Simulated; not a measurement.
`B/C=C(/B)CF` + NH₃ → `B/C=C(/B)N` + `CF`  (substitution at a C–C bond)

Gas-phase electronic energies from the program, PBE0-D4/def2-TZVP geometries. CCSD(T)/CBS is the MP2 limit (def2-TZVPP, def2-QZVPP) plus CCSD(T) − MP2 in def2-TZVPP, frozen cores. This one scheme is used for every species. Double bonds are as drawn, so ΔE can hold a change between cis and trans. DFT in def2-TZVPP. B3LYP here is the variant with VWN-RPA as its local correlation; programs differ in this. Each species was taken in one conformer, which may not be the lowest. Close contacts that the SMILES don't draw, and that count in the energies: F···B 1.81 Å in `B/C=C(/B)CF`.

```json
{"level": "PBE0-D4", "ΔE (kcal/mol)": "1.5"}
{"level": "B3LYP", "ΔE (kcal/mol)": "-0.7"}
{"level": "MP2/def2-TZVPP", "ΔE (kcal/mol)": "3.9"}
{"level": "CCSD/CBS(def2)", "ΔE (kcal/mol)": "4.1"}
```

Q: What does CCSD(T)/CBS give? (Best estimate.)

A: The calculation gave: +4.3 kcal/mol. The listed levels differ from it by -2.8, -5.0, -0.4, -0.2 kcal/mol.

Largest T1 diagnostic among the species: 0.014.

The D4 term adds +0.9 kcal/mol with B3LYP and +0.5 kcal/mol with PBE0; it sums over pairs of atoms, weighted by their polarisabilities, and B3LYP, whose exchange is more repulsive, gets the larger term. From PBE to PBE0 (25 % exact exchange), in def2-TZVPP and without D4, ΔE moves by +0.9 kcal/mol. In def2-TZVPP, CCSD(T) changes the Hartree–Fock value by +4.8 kcal/mol (the triples alone add +0.2 kcal/mol) and MP2 changes it by +4.3 kcal/mol.

CCSD(T)/CBS has its own doubt, a few kJ/mol and more with outer-core shells, so smaller differences from it don't rank the levels.

Wall times of runs on species here (4 to 13 atoms): PBE0-D4/def2-TZVPP single point (4 runs), 0.46 to 3.7 s each on 2 to 4 threads; CCSD(T)/def2-QZVPP single point (2 runs), 10 to 16 s each on 2 threads; PBE0-D4/def2-TZVP relaxation (4 runs), 2.4 to 52 s each on 2 to 4 threads; CCSD(T)/def2-TZVPP single point (4 runs), 1.5 s to 5.2 min each on 2 to 4 threads. They ran on AMD EPYC 7R13 or Arm Neoverse V1 (where recorded). Some hosts were shared, and the program was a development build.
